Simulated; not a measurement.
Method: frozen-core CCSD(T)/cc-pVTZ // B3LYP-D3(BJ)/def2-TZVP. The geometry is that of the parent before the electron was removed.

Input:
```yaml
crystal:
  periodic: [false, false, false]
  atoms:
    - { symbol: N, position_ang: [-1.691727, 1.235602, -0.035404] }
    - { symbol: C, position_ang: [-1.164619, 0.07911, -0.104947] }
    - { symbol: N, position_ang: [0.156858, -0.25578, -0.048739] }
    - { symbol: Si, position_ang: [1.397898, -0.621453, 0.852496] }
    - { symbol: H, position_ang: [-0.973804, 1.948087, 0.110897] }
    - { symbol: H, position_ang: [-1.827098, -0.772482, -0.280835] }
    - { symbol: H, position_ang: [2.699526, -0.880404, 0.22129] }
    - { symbol: H, position_ang: [1.402976, -0.732678, 2.327743] }
basis:
  gaussian: { orbitals: cc-pVTZ }
correlation:
  method: ccsd_t
total_charge: 1
magnetization:
  spin_polarized: true
  initial_magnetization: 1
```

Output:

```
Functional definition: HF
1049 factors; integrals over basis functions are off by at most 1.4e-3 eV
mean field evaluation 1: about -11897.0846 eV, gradient 4.6e1 eV
mean field evaluation 2: about -11897.0962 eV, gradient 4.6e1 eV
mean field evaluation 4: about -11910.7586 eV, gradient 7.3e0 eV
mean field evaluation 8: about -11912.0737 eV, gradient 8.3e-1 eV
mean field evaluation 16: about -11912.1150 eV, gradient 6.0e-4 eV
mean field evaluation 32: about -11912.1133 eV, gradient 1.1e-1 eV
mean field evaluation 64: about -11912.0864 eV, gradient 1.5e0 eV
mean field evaluation 96: about -11910.4930 eV, gradient 1.3e-4 eV
mean field evaluation 128: about -11909.5533 eV, gradient 6.1e-4 eV
mean field evaluation 160: about -11911.4140 eV, gradient 3.2e-1 eV
mean field evaluation 192: about -11912.1149 eV, gradient 2.0e-2 eV
mean field evaluation 224: about -11907.7864 eV, gradient 1.2e-1 eV
mean field evaluation 256: about -11905.8886 eV, gradient 3.4e-1 eV
mean field evaluation 288: about -11903.6755 eV, gradient 3.4e0 eV
mean field evaluation 320: about -11907.3028 eV, gradient 1.2e-1 eV
mean field evaluation 352: about -11907.2526 eV, gradient 4.5e0 eV
mean field evaluation 384: about -11907.2355 eV, gradient 2.5e0 eV
mean field evaluation 416: about -11903.5028 eV, gradient 8.0e0 eV
mean field evaluation 448: about -11909.5373 eV, gradient 1.2e-1 eV
mean field -11912.11497178 eV, -437.7621508914 hartree, gradient 3.2e-6 eV, S^2 0.960091; 8 other end points of the search recorded, 0 dependent functions left out
determinant -11912.11497178 eV, -437.7621508914 hartree, with singles and doubles -11929.98305193 eV, -438.4187907254 hartree
determinant -11911.41723650 eV, -437.7365095928 hartree, with singles and doubles -11929.35859115 eV, -438.3958422152 hartree
determinant -11910.79866271 eV, -437.7137774253 hartree, with singles and doubles -11928.79509310 eV, -438.3751340437 hartree
determinant -11910.49299113 eV, -437.7025442018 hartree, with singles and doubles -11929.12618904 eV, -438.3873015949 hartree
determinant -11909.55326608 eV, -437.6680099431 hartree, with singles and doubles -11928.34087557 eV, -438.3584418573 hartree
8 core orbitals not correlated
reference -11912.11497178 eV, -437.7621508914 hartree; 11, 10 occupied and 161, 162 virtual orbitals, 1049 factors
second order -16.37985779 eV of doubles, -0.00000000 eV of singles
cycle   1  -17.63146792 eV  change    -1.4e0 eV  update   2.9e-2
cycle   2  -17.67701995 eV  change   -4.6e-2 eV  update   7.4e-3
cycle   3  -17.67763281 eV  change   -6.1e-4 eV  update   4.4e-3
cycle   4  -17.68285293 eV  change   -5.2e-3 eV  update   2.7e-3
cycle   5  -17.68688675 eV  change   -4.0e-3 eV  update   2.1e-3
cycle   6  -17.68873992 eV  change   -1.9e-3 eV  update   1.8e-3
cycle   7  -17.68998211 eV  change   -1.2e-3 eV  update   1.5e-3
cycle   8  -17.69085419 eV  change   -8.7e-4 eV  update   1.2e-3
cycle   9  -17.69003489 eV  change    8.2e-4 eV  update   7.8e-4
cycle  10  -17.68942206 eV  change    6.1e-4 eV  update   4.1e-4
cycle  11  -17.68953877 eV  change   -1.2e-4 eV  update   2.6e-4
cycle  12  -17.68951445 eV  change    2.4e-5 eV  update   1.8e-4
cycle  13  -17.68961359 eV  change   -9.9e-5 eV  update   1.2e-4
cycle  14  -17.68963562 eV  change   -2.2e-5 eV  update   7.5e-5
cycle  15  -17.68962141 eV  change    1.4e-5 eV  update   5.0e-5
cycle  16  -17.68964701 eV  change   -2.6e-5 eV  update   3.3e-5
cycle  17  -17.68964923 eV  change   -2.2e-6 eV  update   2.2e-5
perturbative correction -0.80373430 eV, -0.0295366907 hartree
Total energy: -11930.60835531 eV, -438.4417702009 hartree
```

Cost: very roughly 8 core-minutes.
